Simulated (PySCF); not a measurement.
C3H4N2Se.
SMILES: `Nc1cn[se]c1`

The calculation used PySCF, CAM-B3LYP/def2-SV(P) geometry optimisation, gas phase.

Take the most abundant isotopes and a rigid rotor. 

Problem. What are A, B and C (MHz)?

Solution. Ia = 74.98, Ib = 288.17, Ic = 362.74 u·Å²; 505379 MHz·u·Å²/I gives A = 6740, B = 1754, C = 1393 MHz.

Problem. Classify the top.

Solution. An asymmetric top; Ray's κ = -0.865.

Problem. What does the inertial defect say?

Solution. Not planar: Δ = Ic − Ia − Ib = -0.41 u·Å². For a rigid frame Δ = −2 Σ m c², so Σ m c² = 0.20 u·Å² lies off the ab plane: 0.17 from hydrogen and 0.04 from heavier atoms. The atom farthest from that plane is 0.35 Å away.

Problem. Give the other two planar moments, Paa and Pbb, and the rms extents of the mass along the axes.

Solution. Paa = Σ m a² = (Ib + Ic − Ia)/2 = 287.97 and Pbb = Σ m b² = (Ia + Ic − Ib)/2 = 74.77 u·Å². With the mass M = 147.95 u, the rms extents √(P/M) along a, b and c are 1.40, 0.71, 0.04 Å.

Problem. Give the coordinates in the principal-axis frame, origin at the centre of mass.

Solution. The sense of each axis is arbitrary; atoms in the order of the calculation.
```
atom  mass (u)   a (Å)   b (Å)   c (Å)
  N1    14.003  -2.943   0.381   0.050
  C2    12.000  -1.578   0.129  -0.003
  C3    12.000  -1.060  -1.222   0.001
  N4    14.003   0.221  -1.416  -0.003
 Se5    79.917   1.074   0.175   0.000
  C6    12.000  -0.568   1.048  -0.009
  H7     1.008  -3.233   1.318  -0.209
  H8     1.008  -3.538  -0.336  -0.351
  H9     1.008  -1.723  -2.098   0.008
 H10     1.008  -0.670   2.134  -0.011
```

Problem. Where do the levels up to J = 3 lie, in cm⁻¹?

Solution. Above 0(0,0):
J = 1: 1(0,1) 0.1050, 1(1,1) 0.2713, 1(1,0) 0.2833
J = 2: 2(0,2) 0.3143, 2(1,2) 0.4692, 2(1,1) 0.5053, 2(2,1) 1.0043, 2(2,0) 1.0049
J = 3: 3(0,3) 0.6267, 3(1,3) 0.7657, 3(1,2) 0.8378, 3(2,2) 1.3192, 3(2,1) 1.3224, 3(3,1) 2.1814, 3(3,0) 2.1814
Those of J = 1 are B + C, A + C and A + B.

Problem. Predict some low-J microwave lines.

Solution. The dipole components are |μa| = 2.59 D, |μb| = 1.99 D, |μc| = 1.02 D. Intensities carry the squares of the components, which stand as 1.00 : 0.59 : 0.15 (a : b : c). Some lines, for components of 0.1 D or more:

| type | branch | J(Ka,Kc) | MHz | lower level (cm⁻¹) |
| --- | --- | --- | --- | --- |
| a | Q | 1(1,0) ← 1(1,1) | 361 | 0.271 |
| a | Q | 2(1,1) ← 2(1,2) | 1082 | 0.469 |
| b | R | 2(0,2) ← 1(1,1) | 1288 | 0.271 |
| a | R | 1(0,1) ← 0(0,0) | 3147 | 0.000 |
| c | Q | 2(1,2) ← 2(0,2) | 4645 | 0.314 |
| c | Q | 1(1,1) ← 1(0,1) | 4987 | 0.105 |
| b | Q | 1(1,0) ← 1(0,1) | 5347 | 0.105 |
| b | Q | 2(1,1) ← 2(0,2) | 5727 | 0.314 |
| a | R | 2(1,2) ← 1(1,1) | 5933 | 0.271 |
| a | R | 2(0,2) ← 1(0,1) | 6275 | 0.105 |
| a | R | 2(1,1) ← 1(1,0) | 6654 | 0.283 |
| b | R | 1(1,1) ← 0(0,0) | 8134 | 0.000 |
| c | R | 1(1,0) ← 0(0,0) | 8494 | 0.000 |
| b | R | 2(1,2) ← 1(0,1) | 10920 | 0.105 |
| c | R | 2(1,1) ← 1(0,1) | 12002 | 0.105 |
| c | Q | 2(2,1) ← 2(1,1) | 14960 | 0.505 |
| b | Q | 2(2,0) ← 2(1,1) | 14979 | 0.505 |
| b | Q | 2(2,1) ← 2(1,2) | 16042 | 0.469 |
| b | R | 2(2,1) ← 1(1,0) | 21615 | 0.283 |
| c | R | 2(2,0) ← 1(1,0) | 21633 | 0.283 |
| c | R | 2(2,1) ← 1(1,1) | 21975 | 0.271 |
| b | R | 2(2,0) ← 1(1,1) | 21994 | 0.271 |

No frequency check. No vibrational averaging or centrifugal distortion is included, and the geometry carries the error of its method. A rigid rotor knows nothing of inversion at nitrogen, which can split or shift real lines. Quadrupole hyperfine structure (14N) is left out.

The values belong to the conformer `[NH2:1][c:2]1[cH:3][n:4][se:5][cH:6]1`: H–N1–C2–C3 -164°, H–N1–C2–C3 -29°.

The CAM-B3LYP/def2-SV(P) geometry optimisation behind this (10 atoms in its input) took 34 s of wall time on one thread of Intel Xeon Platinum 8375C, with a peak memory of 0.51 GiB. The host was shared with other jobs, which can slow a run.
